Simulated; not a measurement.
One composition, many first guesses: C3H9Ga, drawn as CC[CH2][GaH2]. Multiplicity 1 throughout.

Atoms are numbered as in this geometry, which each start damages in one way:

```xyz
13

C     -0.9699     1.1719    -0.2249
C     -1.0018    -0.2716     0.2066
C      0.3119    -0.7699     0.7106
Ga     1.6601    -0.5880    -0.7666
H     -1.9815     1.3742    -0.6570
H     -0.7395     1.8751     0.5856
H     -0.2809     1.3131    -1.1028
H     -1.2914    -0.8778    -0.6693
H     -1.7211    -0.3391     1.0442
H      0.6591    -0.3346     1.6454
H      0.1999    -1.8732     0.8465
H      2.2968     0.9661    -0.8324
H      2.8582    -1.6461    -0.7860
```
Charge 0, spin multiplicity 1.

A. all coordinates scaled by 0.85
B. positions of C3 and Ga4 exchanged
C. all coordinates scaled by 1.20
D. positions of C1 and Ga4 exchanged
E. bond Ga4-H12 stretched by 1.4 A

Problem. Which start leads to the lowest structure found with PBE0/def2-TZVP, restricted as run?

Solution. B (final structure: C[CH2][GaH][CH3]; Cs).

```csv
,first stationary point,final structure,point group,ΔE (kcal/mol)
A,minimum,same bonds,C1,7.5
B,minimum,C[CH2][GaH][CH3],Cs,0.0
C,minimum,same bonds,C1,7.5
D,minimum,same bonds,C1,7.5
E,minimum,same bonds,C1,7.5
```

ΔE is the electronic energy of the final structure above the lowest one found. Bonds are judged by distance (1.2 times the sum of covalent radii, 1.32 for bridging hydrogen, 1.5 where pieces are held stiffly; atoms across a flat four-ring of two O, N, S or halogen bridges, and doubly bridged s-block atoms, are not joined). A few starts can't show that the lowest structure is among them.
